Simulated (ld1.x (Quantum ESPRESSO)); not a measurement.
**Transferability test, TM potential for Po**

* Element: Po
* Generator: ld1.x (Quantum ESPRESSO) 7.5
* Type: norm-conserving Troullier–Martins (Kleinman–Bylander form)
* Functional: PBE
* Relativity: scalar-relativistic
* Frozen core: [Xe] 4f14
* Valence charge: 16
* Reference configuration: 5d10 6s1 6p5
* Partial waves: 6p (bound): rc 2.00 bohr; 5d (bound): rc 1.05 bohr; 6s (bound): rc 1.55 bohr
* Local potential: the s channel
* Core correction: a·sin(br)/r model core, default radius (core density twice the valence density)

Energies are relative to the spin-unpolarised reference configuration 5d10 6s1 6p5; without spin polarisation the order of configurations can differ from experiment.

| valence configuration | charge | ΔE all-electron (eV) | error AE − PS (meV) |
| --- | --- | --- | --- |
| 5d10 6s2 6p3 | +1 | -2.247 | -13 |
| 5d10 6s2 6p2 | +2 | 14.748 | -25 |
| 5d10 6s1 6p4 | +1 | 9.908 | -2.4 |
| 5d10 6s2 6p1 | +3 | 40.257 | -42 |
| 5d9 6s2 6p5 | 0 | 17.896 | -172 |

(1) What are ΔE and the potential's error for 5d10 6s2 6p3.5?

(2) What are ΔE and the potential's error for 5d10 6s2 6p4?

Levels in the configuration 5d10 6s1 6p4:

```csv
level,all-electron (eV),pseudo (eV)
5d,-43.393,-43.339
6s,-26.014,-26.003
6p,-13.715,-13.711
```

Answers

(1) ΔE = -7.770 eV all-electron; the error (AE − PS) is -7.3 meV.

(2) ΔE = -11.456 eV all-electron; the error (AE − PS) is -2.6 meV.

The run behind this took 1.8 s of wall time on one thread (processor not recorded).
